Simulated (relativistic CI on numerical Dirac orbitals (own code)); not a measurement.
Calculated levels, Fm LXXVIII

Method of calculation: Dirac-Coulomb-Breit CI, KLI orbitals optimised for each configuration, a model potential for QED, unscaled Slater integrals (own radial code, finite nucleus).

Configurations in the expansion (outside the closed core [Ne]): 3s2.3p6.3d5, 3s2.3p5.3d6, 3s2.3p4.3d7, 3s.3p6.3d6, 3p6.3d7, 3s.3p5.3d7, 3s2.3p6.3d4.4s, 3s2.3p6.3d4.4p, 3s2.3p4.3d6.4s, 3s2.3p6.3d4.4d, 3s2.3p5.3d5.4s, 3s2.3p4.3d6.4p, 3s2.3p6.3d4.4f, 3s2.3p5.3d5.4p, 3s.3p5.3d6.4s, 3s2.3p6.3d3.4s2, 3s.3p5.3d6.4p, 3s2.3p6.3d3.4s.4p, 3s.3p6.3d5.4s, 3s2.3p5.3d4.4s2. Levels of other configurations are missing.

The lowest level is 3s2.3p6.3d5 2D_5/2, with 29 % of that term; Hund's rules for 3s2.3p6.3d5 give 6S with J = 5/2, of which the calculation keeps J, while another term leads.

```tsv
No.	Configuration	Term	J	E (Ry)	%	Next component (%)	jj configuration (%)
1	3s2.3p6.3d5	2D	5/2	0.0000	29	21 4P	3d5/2 (99)
2	3s2.3p6.3d5	6S	5/2	20.2595	27	26 4P	3d3/2^3 3d5/2^2 (99)
3	3s2.3p6.3d5	2H	11/2	21.3533	48	27 4G	3d3/2^3 3d5/2^2 (100)
4	3s2.3p6.3d5	4G	7/2	21.3688	29	27 2F	3d3/2^3 3d5/2^2 (100)
5	3s2.3p6.3d5	4D	3/2	21.6957	36	25 4P	3d3/2^3 3d5/2^2 (100)
6	3s2.3p6.3d5	2G	9/2	22.1287	38	23 4F	3d3/2^3 3d5/2^2 (100)
7	3s2.3p6.3d5	2D	5/2	22.6539	43	22 2F	3d3/2^3 3d5/2^2 (99)
8	3s2.3p6.3d5	2F	7/2	23.0851	39	38 2G	3d3/2^3 3d5/2^2 (100)
9	3s2.3p6.3d5	2S	1/2	23.3608	38	30 4P	3d3/2^3 3d5/2^2 (99)
10	3s2.3p6.3d5	2D	3/2	25.3506	68	14 4F	3d3/2^3 3d5/2^2 (99)
11	3s2.3p6.3d5	6S	5/2	41.5192	40	26 4G	3d3/2^2 3d5/2^3 (99)
12	3s2.3p6.3d5	4G	11/2	42.3523	52	48 2I	3d3/2^2 3d5/2^3 (100)
13	3s2.3p6.3d5	4D	7/2	42.4733	52	43 4G	3d3/2^2 3d5/2^3 (100)
14	3s2.3p6.3d5	4G	9/2	42.6257	66	34 2G	3d3/2^2 3d5/2^3 (100)
15	3s2.3p6.3d5	2I	13/2	42.7662	100		3d3/2^2 3d5/2^3 (100)
16	3s2.3p6.3d5	4D	1/2	43.4242	80	19 2S	3d3/2^2 3d5/2^3 (100)
17	3s2.3p6.3d5	4P	3/2	43.4870	54	36 4F	3d3/2^2 3d5/2^3 (100)
18	3s2.3p6.3d5	2F	5/2	43.5272	43	34 4D	3d3/2^2 3d5/2^3 (100)
19	3s2.3p6.3d5	2H	9/2	44.0183	54	46 4F	3d3/2^2 3d5/2^3 (100)
20	3s2.3p6.3d5	2G	7/2	44.2805	61	36 2F	3d3/2^2 3d5/2^3 (100)
21	3s2.3p6.3d5	2D	3/2	44.5600	81	19 4D	3d3/2^2 3d5/2^3 (99)
22	3s2.3p6.3d5	4F	5/2	44.6719	66	27 2D	3d3/2^2 3d5/2^3 (100)
23	3s2.3p6.3d5	2G	7/2	45.2891	50	30 2F	3d3/2^2 3d5/2^3 (99)
24	3s2.3p6.3d5	4P	1/2	45.3817	52	46 2P	3d3/2^2 3d5/2^3 (98)
25	3s2.3p6.3d5	2G	9/2	46.2826	82	10 4F	3d3/2^2 3d5/2^3 (100)
26	3s2.3p6.3d5	2P	3/2	48.0739	74	23 2D	3d3/2^2 3d5/2^3 (100)
27	3s2.3p6.3d5	2D	5/2	48.6026	83	9 2F	3d3/2^2 3d5/2^3 (99)
28	3p5.3d6(3F)	4G°	11/2	55.2503	44	25 6F°	3p3/2^3 3d5/2^2 (99)
29	3p5.3d6(1D)	2D°	5/2	56.2070	32	22 4P°	3p3/2^3 3d5/2^2 (99)
30	3p5.3d6(3F)	4F°	9/2	56.3648	39	26 2G°	3p3/2^3 3d5/2^2 (99)
```

Energies count from the lowest computed level; ° marks odd parity. Percentages are summed over parent terms; the parents shown are those of the largest component, closed shells are left out there. Filled j subshells are mostly left out of the jj labels.

The mean weight of the leading LS term, summed over parents, in these 30 levels is 53 %, and that of the leading jj configuration (from the same eigenvectors) 99 %, so jj coupling describes them better and the LS labels are nominal.

At this charge energies of transitions that change n are usually good to better than 1 %, and those within a shell (Δn = 0) to a few per cent.

LS names give the leading component of a level, which can be under half, so a name can repeat, a term be missing and a line seem to break the LS rules.

Timing: the run behind this needed 17 s on one thread (processor not recorded).
